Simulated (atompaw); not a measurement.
Pseudopotential generation for At: PAW (atompaw), PBEsol, scalar-relativistic.

At, PAW, made with atompaw 4.2.0.5 (PBEsol, scalar-relativistic). Core [Xe] 4f14, reference 5d10 6s2 6p5. Waves: 6s (bound): rc 2.30 bohr; 6s channel at 2.5 Ry: rc 2.30 bohr; 6p (bound): rc 2.30 bohr; 6p channel at -0.05 Ry: rc 2.30 bohr; 5d (bound): rc 2.00 bohr; 5d channel at 0.05 Ry: rc 2.00 bohr. Local part: bessel scheme, radius 1.55 bohr. Core correction: smooth core density matched at 1.55 bohr. Augmentation charge: besselshape compensation charge, radius 1.95 bohr; PAW radius 2.30 bohr; waves and projectors: custom rrkj vanderbiltortho.

Poles of the logarithmic derivatives, all-electron (AE) and pseudo (PS). s: poles at 0.2 (AE) and 0.2, 3.8 (PS) Ry. p: poles at 2.4 (AE) and 2.4 (PS) Ry. d: poles at -2.8 (AE) and -2.8 (PS) Ry. Test radius 2.31 bohr.

- Cutoffs needed: 30 Ry and 50 Ry (the cutoffs (Ry, on a coarse ladder) from which the occupation-weighted sum of valence levels, in a spherical-Bessel basis at the reference potential, stays within 10 and 1 mRy of its value at 400 Ry)
- Ghost test: no extra level below or beside the all-electron valence levels (s, p, d, f tested) (spherical-Bessel basis up to 400 Ry, 20 bohr box)
- Lowest eigenvalue of the overlap operator: 0.08 (d channel)
- Overlap eigenvalues printed by atompaw (projector basis): 0.0485, 0.185, 0.375, 10.2, 24.8, 1.15e+03
- Share of each valence orbital outside the PAW sphere: 6s 26 %, 6p 58 %, 5d 1 %

Timing: the atompaw run behind this took 14 s of wall time on one thread (processor not recorded).
